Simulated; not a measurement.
Coulomb parameter of the 5f shell of the fermium ion Fm3+ in the model configuration [Rn] 5f9.5 7s1.5, as a second difference U = [E(n + 0.5) + E(n - 0.5) - 2 E(n)] / (0.5)^2 with all orbitals relaxed. "Bare": the charge of the atom changes with n. "Screened": the 7s shell takes up the change at fixed total charge, which measures U(5f,5f) + U(7s,7s) - 2 U(5f,7s). All-electron calculation, scalar-relativistic Kohn-Sham, r2SCAN, spin-unpolarised, spherical densities, finite nucleus; meta-GGA in the generalised Kohn-Sham scheme; Fermi nuclear charge, rms radius 5.89 fm (estimated from 0.836 A^(1/3) + 0.57 fm). Program: a radial shooting solver on a logarithmic mesh with Libxc functionals.

| case | configuration | E - E(n) (eV) |
|---|---|---|
| start | [Rn] 5f9.5 7s1.5 | 0.000 |
| bare +0.5 | [Rn] 5f10 7s1.5 | -20.752 |
| bare -0.5 | [Rn] 5f9 7s1.5 | 24.964 |
| screened +0.5 | [Rn] 5f10 7s1 | -8.508 |
| screened -0.5 | [Rn] 5f9 7s2 | 9.760 |

U(bare) = 16.850 eV, U(screened by 7s) = 5.006 eV, against the Slater integral F0(5f,5f) = 24.412 eV with frozen orbitals.

Timing: 5 timed runs behind this took 0.15 to 0.16 s of wall time each (median 0.15 s), on one thread (processor not recorded).
